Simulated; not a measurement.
The numbers below are computed, except where a source is named.
Spin polarisation of the 6d2 shell in neutral rutherfordium. Start: [Rn] 5f14 6d(up 1, down 1) 7s2; electrons of 6d are moved from spin down to spin up, other shells keep equal spins. Level of theory: non-relativistic Kohn-Sham, BLYP, spin-polarised, spherical densities, point nucleus (a radial shooting solver on a logarithmic mesh with Libxc functionals).

moment (Bohr magnetons)  E - E(0) (eV)  e(6d up) (eV)  e(6d down) (eV)  7s down minus up (eV)  5f down minus up (eV)  6p down minus up (eV)
0                                0.000         -4.172           -4.172                 0.000                  0.000                  0.000
0.5                             -0.027         -4.277           -4.058                  0.103                  0.040                  0.198
1                               -0.109         -4.371           -3.936                  0.204                  0.080                  0.395
1.5                             -0.244         -4.454           -3.808                  0.302                  0.120                  0.589
2                               -0.432         -4.525           -3.674                  0.396                  0.159                  0.780

At moment 2 the spin-polarisation energy is -0.432 eV and the 6d exchange splitting 0.851 eV, that is 0.426 eV per Bohr magneton; E = -I m^2/4 would give I = 0.432 eV.

Run times: 5 timed runs behind this took 0.38 to 0.39 s of wall time each (median 0.39 s), on one thread (processor not recorded).
